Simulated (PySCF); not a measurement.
## SiGeH6O4

SiGeH6O4 is a small molecule, neutral, singlet. The structure, one conformer, was relaxed in the gas phase by PBE0-D3(BJ)/def2-SVP. No frequency run checks that it is a minimum.

SMILES: O[Si](O)(O)[O][GeH3]

Coordinates in Å:
```
Si1     0.954    0.098   -0.040
O2     -0.380   -0.341    0.806
Ge3    -2.089   -0.316    0.279
O4      1.699   -1.107   -0.882
O5      2.067    0.677    1.032
O6      0.417    1.186   -1.160
H7     -2.609    1.126    0.391
H8     -2.185   -0.838   -1.164
H9     -2.819   -1.248    1.258
H10     2.332   -1.626   -0.379
H11     1.690    1.078    1.821
H12     0.963    1.285   -1.945
```

Shieldings: GIAO PBE0/pcSseg-1. Shifts are against computed references at the same level: H TMS (σ 31.27 ppm), Si TMS (σ 352.0 ppm). Core levels by delta-SCF with SCAN, pcX-2 on the ionised atom and pcseg-1 elsewhere, spin-free X2C (2p3/2 is the spin-free 2p value less a third of a first-order spin-orbit splitting); from the vacuum level, for chosen atoms.

Problem. Give the shieldings and core levels atom by atom.

Solution. 
| atoms | bonded to | σ (ppm) | δ (ppm) | core level (eV) |
| --- | --- | --- | --- | --- |
| Si1 | 4 O | 418.3 | -66.3 | 2p3/2 108.39 |
| O2 | 1 Ge + 1 Si | 307.0 | - | 1s 537.55 |
| Ge3 | 1 O + 3 H | 1411.3 | - | - |
| O4 | 1 Si + 1 H | 287.3 | - | 1s 538.79 |
| O5 | 1 Si + 1 H | 282.4 | - | 1s 538.73 |
| O6 | 1 Si + 1 H | 286.9 | - | 1s 538.74 |
| H7 H8 H9 | 1 Ge | 26.14 | 5.13 | - |
| H10 | 1 O | 29.58 | 1.69 | - |
| H11 | 1 O | 29.59 | 1.68 | - |
| H12 | 1 O | 29.55 | 1.71 | - |

Values are those of this one static structure, with the three H of a rotating XH3 group averaged; atoms that internal rotation interchanges would show their mean in an NMR spectrum.

Problem. Which of O2, O4, O5, O6 holds its core electrons tightest, and by how much against the loosest?

Solution. O4 (bonded to 1 Si + 1 H), by 1.24 eV over O2 (bonded to 1 Ge + 1 Si).

Problem. By CAM-B3LYP/def2-SVPD (TDDFT singlets, Tamm-Dancoff triplets, ionisation by delta-SCF), where does absorption start, and what does vertical ionisation take?

Solution. The lowest singlet lies at 7.35 eV (f 0.004), the strongest of the first 6 at 8.52 eV (f 0.060), the lowest triplet at 6.99 eV; vertical ionisation takes 11.03 eV.

Shieldings and excitations lack spin-orbit coupling, which matters at and next to atoms heavier than Zn.

The 3 runs behind this took 4.7 min in all, one thread each of Arm Neoverse V2 on a shared host, launched as `OMP_NUM_THREADS=1 python cluster_run.py task.json out`.
